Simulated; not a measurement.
Reaction (formal exchange of groups at the Si–C bond): `NC(N)(N)[SiH3]` + `O[SiH2][SiH2]S` → `O[SiH2][SiH]([SiH3])S` + `NC(N)N`

Calculated with an electronic-structure code (gas phase, PBE0-D4/def2-TZVP geometries, no zero-point term in ΔE). CBS: MP2 limit from def2 TZ/QZ plus the TZ coupled-cluster correction, frozen cores. Functionals use def2-TZVPP. B3LYP here is the variant with VWN-RPA as its local correlation; programs differ in this. One conformer a species, not always the lowest.

| level | ΔE (kJ/mol) | difference from CCSD(T)/CBS |
| --- | --- | --- |
| r2SCAN-D4 | -41.2 | -0.8 |
| PBE0-D4 | -48.2 | -7.8 |
| ωB97X-V | -42.2 | -1.8 |
| ωB97M-V | -35.8 | 4.6 |
| B2PLYP | -40.9 | -0.5 |
| PBE | -45.4 | -5.0 |
| r2SCAN | -41.4 | -1.0 |
| B3LYP | -43.0 | -2.6 |
| HF/def2-TZVPP | -49.4 | -9.0 |
| MP2/def2-TZVPP | -37.6 | 2.8 |
| SCS-MP2/def2-TZVPP | -37.9 | 2.5 |
| CCSD(T)/def2-TZVPP | -41.8 | -1.4 |
| HF/def2-QZVPP | -48.5 | -8.1 |
| MP2/def2-QZVPP | -36.5 | 3.9 |
| SCS-MP2/def2-QZVPP | -37.0 | 3.4 |
| HF/CBS(def2) | -48.4 | -8.0 |
| CCSD(T)/CBS | -40.4 | 0 |

Largest T1 diagnostic among the species: 0.013.

From PBE to PBE0 (25 % exact exchange), in def2-TZVPP and without D4, ΔE moves by −3.7 kJ/mol. In def2-TZVPP, CCSD(T) changes the Hartree–Fock value by +7.6 kJ/mol (the triples alone add +2.0 kJ/mol) and MP2 changes it by +11.8 kJ/mol.

CCSD(T)/CBS has its own doubt, a few kJ/mol and more with outer-core shells, so smaller differences from it don't rank the levels.

Wall-clock times of runs on species here (10 to 14 atoms): PBE0-D4/def2-TZVPP single point (4 runs), 2.6 to 6 s each; CCSD(T)/def2-TZVPP single point (4 runs), 94 s to 16 min each. They ran on 2 to 4 threads of various AMD EPYC, Arm Neoverse and Intel Xeon processors. The hosts were shared, so the times are rough. The program was a development build.
